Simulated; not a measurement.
`[AlH2][SiH2][SiH2][GaH2]` + `B1CN1` → `[GaH2][N]1BC1` + `[AlH2][SiH2][SiH3]` at 600 K and 1 bar (cleavage of the Ga–Si bond).

Gas-phase electronic energies from the program, PBE0-D4/def2-TZVP geometries. CBS: MP2 limit from def2 TZ/QZ plus the TZ coupled-cluster correction, frozen cores. This one scheme is used for every species. For Ga outer-core shells are correlated without core-valence functions, which leaves a few kJ/mol of doubt a bond. Scalar relativity is left out up to krypton. Each species was taken in one conformer, which may not be the lowest.

```tsv
species	CCSD(T)/CBS energy (Eh)	H − E (kJ/mol)	S (J/(mol·K))
`[AlH2][SiH2][SiH2][GaH2]`	-2748.88302	244.0	562.3
`B1CN1`	-119.91915	176.3	306.2
`[GaH2][N]1BC1`	-2044.47092	204.0	399.2
`[AlH2][SiH2][SiH3]`	-824.34741	209.0	458.1
```

H − E and S are ideal-gas, rigid-rotor, harmonic terms from PBE0-D4/def2-TZVP, for one conformer and one mirror image of each species. 1 Eh = 2625.50 kJ/mol, R = 8.31446 J/(mol·K).

Q: By hand: ΔE, ΔH, ΔS and ΔG.

A: ΔE = (-2044.47092) + (-824.34741) − (-2748.88302) − (-119.91915) = -0.01616 Eh = -42.4 kJ/mol. Δ(H − E) = 204.0 + 209.0 − 244.0 − 176.3 = -7.3, so ΔH = -49.7 kJ/mol. ΔS = 399.2 + 458.1 − 562.3 − 306.2 = -11.2 J/(mol·K). ΔG = -49.7 − 600 × (-11.2)/1000 = -43.0 kJ/mol.

Q: By hand: the equilibrium constant, and the temperature at which ΔG would vanish if ΔH and ΔS stayed fixed.

A: log₁₀ K = −ΔG/(RT ln 10) = 3.7. ΔG = 0 at ΔH/ΔS = 4438 K, far beyond where these terms or the molecules hold.

The number of gas molecules stays the same, so ΔS is small and ΔH decides. A doubt of 5 kJ/mol in ΔE shifts log₁₀ K by 0.4 here. Other conformers and mirror images would add mixing entropy, several J/(mol·K) or more a flexible species. Modes under 60 cm⁻¹, often nearly free rotors, make the harmonic entropy too high. These are equilibria of isolated gas molecules and say nothing of rates. Largest T1 diagnostic: 0.014 (customary marks: 0.02 for closed shells, 0.045 for open ones).

Wall-clock times of runs on species here (7 to 12 atoms): PBE0-D4/def2-TZVP relaxation (4 runs), 7 s to 3.2 min each; PBE0-D4/def2-TZVP vibrational analysis (4 runs), 29 s to 3.9 min each. They ran on 2 to 4 threads of various Arm Neoverse and Intel Xeon processors. The hosts were shared, and the program was a development build.
